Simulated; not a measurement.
The numbers below are computed, except where a source is named.
Species: Pa3+. Configuration: [Rn] 5f2 (the NIST ground configuration). Level of theory: scalar-relativistic Kohn-Sham, r2SCAN, spin-polarised, spherical densities, finite nucleus; open shells are filled with parallel spins first (spin-orbit coupling, left out, can overturn this in heavy ions); meta-GGA in the generalised Kohn-Sham scheme; Fermi nuclear charge, rms radius 5.6995 fm (a radial shooting solver on a logarithmic mesh with Libxc functionals).

Normalised radial functions P(r) = r R(r), r in bohr:

| r | 6p down | 5f up | 5f down |
|---|---|---|---|
| 0.0008558 | 0.0016 | 0.0000 | 0.0000 |
| 0.001151 | 0.0026 | 0.0000 | 0.0000 |
| 0.001547 | 0.0041 | 0.0000 | 0.0000 |
| 0.002063 | 0.0065 | 0.0000 | 0.0000 |
| 0.002774 | 0.0103 | 0.0000 | 0.0000 |
| 0.003729 | 0.0164 | 0.0000 | 0.0000 |
| 0.004974 | 0.0253 | 0.0000 | 0.0000 |
| 0.006688 | 0.0390 | 0.0000 | 0.0000 |
| 0.008991 | 0.0587 | 0.0001 | 0.0001 |
| 0.01209 | 0.0849 | 0.0002 | 0.0002 |
| 0.01612 | 0.1154 | 0.0006 | 0.0006 |
| 0.02168 | 0.1456 | 0.0016 | 0.0016 |
| 0.02914 | 0.1606 | 0.0044 | 0.0044 |
| 0.03918 | 0.1382 | 0.0115 | 0.0115 |
| 0.05226 | 0.0603 | 0.0273 | 0.0273 |
| 0.07026 | -0.0730 | 0.0617 | 0.0618 |
| 0.09447 | -0.1982 | 0.1262 | 0.1262 |
| 0.127 | -0.1990 | 0.2265 | 0.2265 |
| 0.1694 | -0.0121 | 0.3405 | 0.3404 |
| 0.2278 | 0.2492 | 0.4151 | 0.4149 |
| 0.3062 | 0.2797 | 0.3567 | 0.3561 |
| 0.4084 | -0.0441 | 0.1159 | 0.1150 |
| 0.5491 | -0.4241 | -0.2736 | -0.2748 |
| 0.7382 | -0.3581 | -0.6520 | -0.6518 |
| 0.9925 | 0.1980 | -0.8525 | -0.8493 |
| 1.324 | 0.7408 | -0.8307 | -0.8266 |
| 1.78 | 0.8673 | -0.6501 | -0.6502 |
| 2.393 | 0.5905 | -0.4091 | -0.4132 |
| 3.217 | 0.2428 | -0.1988 | -0.2015 |
| 4.291 | 0.0585 | -0.0711 | -0.0747 |
| 5.769 | 0.0067 | -0.0155 | -0.0176 |

6p down: eigenvalue -44.236 eV, 4 radial nodes at r = 0.0604, 0.172, 0.396, 0.906 bohr, <r> = 1.83 bohr, 90 % of the charge inside 2.61 bohr. 5f up: eigenvalue -24.380 eV, 1 radial node at r = 0.449 bohr, <r> = 1.47 bohr, 90 % of the charge inside 2.36 bohr. 5f down (empty): eigenvalue -22.778 eV, 1 radial node at r = 0.449 bohr, <r> = 1.48 bohr, 90 % of the charge inside 2.38 bohr.

Run time: the run behind this needed 0.29 s of wall time on one thread (processor not recorded).
